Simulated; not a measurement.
Reactions of `CCO[SiH2]C`.

Isolated molecules relaxed with PBE0-D4/def2-TZVP; ΔE leaves out vibrations. CCSD(T)/CBS is the MP2 limit (def2-TZVPP, def2-QZVPP) plus CCSD(T) − MP2 in def2-TZVPP, frozen cores. This one scheme is used for every species. Functionals use def2-TZVPP. No spin–orbit coupling; open shells (•) take unrestricted orbitals. For Ga outer-core shells are correlated without core-valence functions, which leaves a few kJ/mol of doubt a bond. Scalar relativity is left out up to krypton. Each species was taken in one conformer, which may not be the lowest.

```
                                                      reaction  B2PLYP (kJ/mol)  MP2/CBS(def2) (kJ/mol)  ωB97M-V (kJ/mol)  r2SCAN-D4 (kJ/mol)  CCSD(T)/CBS(def2) (kJ/mol)
                                  `CCO[SiH2]C` → `C[SiH](C)CO`               91                      86                82                  82                          85
                                 `CCO[SiH2]C` → `CC(C)O[SiH3]`               38                      35                37                  39                          34
                       `CCO[SiH2]C` + PH₃ → `CCO[SiH2]P` + CH₄              -20                     -23               -18                 -25                         -21
`CCO[SiH2]C` + `CC[NH][GaH2]` → `CC[N](C)[GaH2]` + `CO[SiH2]C`               50                      46                48                  47                          46
                                  `CCO[SiH2]C` → `CO[SiH](C)C`              -32                     -36               -36                 -37                         -34
                          `CCO[SiH2]C` → `CC[O]`• + `C[SiH2]`•              480                     544               494                 459                         505
                         `CCO[SiH2]C` + H₂ → `CO[SiH2]C` + CH₄              -58                     -49               -53                 -52                         -52
              `CCO[SiH2]C` + `C[SiH]` → `CC[Si]C` + `C[SiH2]O`              -66                     -82               -69                 -71                         -73
                       `CCO[SiH2]C` + NH₃ → `CCO[SiH2]N` + CH₄              -69                     -68               -67                 -66                         -66
                     `CCO[SiH2]C` + `BS` → `BS[SiH2]C` + `CCO`               48                      39                44                  42                          42
```

Largest T1 diagnostic: 0.018, for `CC[O]`•.

Wall-clock times of runs on species here (2 to 15 atoms): PBE0-D4/def2-TZVPP single point (21 runs), 0.05 to 12 s each; B97M-V/def2-TZVPP single point (18 runs), 0.15 to 23 s each; wB97M-V/def2-TZVPP single point (21 runs), 0.15 to 32 s each; PBE0-D4/def2-TZVP relaxation (21 runs), 0.15 to 72 s each; MP2/def2-QZVPP single point (14 runs), 14 to 59 s each; PBE0-D4/def2-TZVP vibrational analysis (18 runs), 0.15 s to 5.7 min each. They ran on 2 to 4 threads of various AMD EPYC, Arm Neoverse and Intel Xeon processors (where recorded). Some hosts were shared with other jobs. The program was a development build.
